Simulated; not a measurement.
Results of a calculation; reference values are marked as such.
Species: U4+. Configuration: [Rn] 5f2.

Code: a radial shooting solver on a logarithmic mesh with Libxc functionals. Model: Dirac Kohn-Sham, PBEsol, spin-unpolarised, spherical densities, finite nucleus; open shells are shared between the two j in proportion to 2j + 1; Fermi nuclear charge, rms radius 5.8571 fm.

Energy parts (eV):
part                       energy
total                  -763427.11
kinetic                 933382.54
electron-nucleus      -1965515.42
Hartree                 281501.18
exchange-correlation    -12795.41

Orbitals (lengths in bohr, moments of r in powers of bohr; r(max) is where P^2 peaks; r(90%) holds 90 % of the orbital's charge):
| orbital | occ. | eigenvalue (eV) | r(90%) | <r^2> | r(max) |
|---|---|---|---|---|---|
| 1s1/2 | 2 | -115647.1 | 0.0253 | 0.0002623 | 0.008134 |
| 2s1/2 | 2 | -21632.44 | 0.0895 | 0.003862 | 0.04859 |
| 2p1/2 | 2 | -20885.37 | 0.0775 | 0.002658 | 0.03465 |
| 2p3/2 | 4 | -17060.74 | 0.0910 | 0.003822 | 0.04358 |
| 3s1/2 | 2 | -5489.745 | 0.217 | 0.02498 | 0.1371 |
| 3p1/2 | 2 | -5144.659 | 0.209 | 0.02242 | 0.1268 |
| 3p3/2 | 4 | -4263.577 | 0.235 | 0.02854 | 0.1446 |
| 3d3/2 | 4 | -3707.831 | 0.210 | 0.02142 | 0.1112 |
| 3d5/2 | 6 | -3528.943 | 0.217 | 0.02304 | 0.1159 |
| 4s1/2 | 2 | -1427.023 | 0.459 | 0.1159 | 0.3052 |
| 4p1/2 | 2 | -1270.579 | 0.462 | 0.1155 | 0.3010 |
| 4p3/2 | 4 | -1040.766 | 0.513 | 0.1431 | 0.3355 |
| 4d3/2 | 4 | -789.0994 | 0.521 | 0.1426 | 0.3232 |
| 4d5/2 | 6 | -746.8078 | 0.537 | 0.1514 | 0.3331 |
| 4f5/2 | 6 | -416.0472 | 0.546 | 0.1452 | 0.2833 |
| 4f7/2 | 8 | -405.0276 | 0.554 | 0.1496 | 0.2876 |
| 5s1/2 | 2 | -346.8623 | 0.943 | 0.4984 | 0.6343 |
| 5p1/2 | 2 | -285.9049 | 0.988 | 0.5412 | 0.6524 |
| 5p3/2 | 4 | -231.3225 | 1.10 | 0.6704 | 0.7243 |
| 5d3/2 | 4 | -141.4711 | 1.26 | 0.8491 | 0.7830 |
| 5d5/2 | 6 | -133.3297 | 1.30 | 0.9042 | 0.8065 |
| 5f5/2 | 0.857143 | -40.1337 | 2.06 | 2.056 | 1.033 |
| 5f7/2 | 1.14286 | -39.1569 | 2.10 | 2.139 | 1.051 |
| 6s1/2 | 2 | -83.8287 | 2.04 | 2.327 | 1.341 |
| 6p1/2 | 2 | -65.5135 | 2.26 | 2.828 | 1.455 |
| 6p3/2 | 4 | -55.5892 | 2.53 | 3.546 | 1.631 |
| 6d3/2 | 0 | -33.1972 | 3.32 | 5.937 | 2.044 |
| 6d5/2 | 0 | -32.1424 | 3.42 | 6.290 | 2.107 |
| 7s1/2 | 0 | -30.1683 | 4.25 | 10.26 | 2.890 |
| 7p1/2 | 0 | -24.8336 | 4.78 | 12.94 | 3.254 |
| 7p3/2 | 0 | -22.5008 | 5.20 | 15.40 | 3.578 |

The highest occupied level is 5f7/2 at -39.157 eV. Summed over all electrons, <r^2> = 47.33 bohr^2, which gives a Langevin (diamagnetic) susceptibility term of -37.5 x 10^-6 cm^3/mol. The electron density at the nucleus is 6.126e+06 e/bohr^3. For comparison, the ionisation energy in NIST's Atomic Spectra Database is 46 eV (theoretical). In exact Kohn-Sham theory the highest level is minus the ionisation energy, but local and semilocal functionals leave it too shallow, through self-interaction and a potential that decays too fast; potentials with the right tail come closer.

Beside tabulated values, note that spin-unpolarised runs miss the spin-polarisation part of the exchange energy of open shells.

Cost: the calculation behind this needed 0.24 s on one thread (processor not recorded).
